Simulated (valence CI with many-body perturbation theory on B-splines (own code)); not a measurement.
Bh¹⁰¹⁺: key properties

Level of theory: relativistic CI+MBPT: four valence electrons over a frozen Dirac-Fock core [He], radial functions for each j: 11 s, 11 p, 10 d, 8 f, 5 g, 2 h, with the one-electron correlation potential Σ1 (screened to all orders), the two-electron term Σ2, the three-electron term Σ3, Breit, model QED; selected single and double excitations, second order for the rest, scaled by the run's own slope (own B-spline code, finite nucleus).

No measured spectrum was set against this ion. As an estimate, large intervals hold to a few tenths of a per cent, small ones and those within an open d or f shell to about a per cent. Among the levels kept, up to 1400 cm⁻¹ of a level comes from second order outside the variational space, and about a tenth of that is noise between levels of different J, which matters for small intervals.

Levels are named by their leading jj configuration (3d3/2^4 stands for four electrons in 3d with j = 3/2), which in mixed levels can hold well under half, so a name can repeat and another be missing.

Rates and lifetimes use the calculated energies. Strong lines usually hold to 10 to 20 %, long lifetimes can be off by a factor of two.

Problem. What is the ground level?

Solution. (2s^2 2p1/2^2) J=0, composition 67 % 2s2 2p2 3P + 33 % 2s2 2p2 1S.

Problem. How well does LS coupling describe the low levels?

Solution. Among the lowest 20 levels the leading LS term, summed over configurations, holds 69 % on average. For single configurations the figures are 69 % in LS and 100 % in jj coupling. Terms mix most in the J = 1 level at 75863 × 10³ cm⁻¹, where the leading one holds 33 %.

Problem. Among levels below 313030 × 10³ cm⁻¹, which E1 lines absorb most strongly from the ground level?

Solution. to (2s^2 2p1/2 3d3/2) J=1 at 0.04197 nm, f = 0.816; to (2s 2p1/2^2 2p3/2) J=1 at 0.1318 nm, f = 0.552; to (2s 2p1/2^2 3p1/2) J=1 at 0.04535 nm, f = 0.279.

Problem. What is the ionisation energy?

Solution. 46103 eV; NIST lists 46100 ± 500 eV (theoretical).

Problem. Where does the other parity begin?

Solution. At (2s 2p1/2^2 2p3/2) J=2, 74626 × 10³ cm⁻¹.

The calculation behind this needed 98 s (wall time) on one thread of Arm Neoverse V1. The host was shared, so the time is rough.
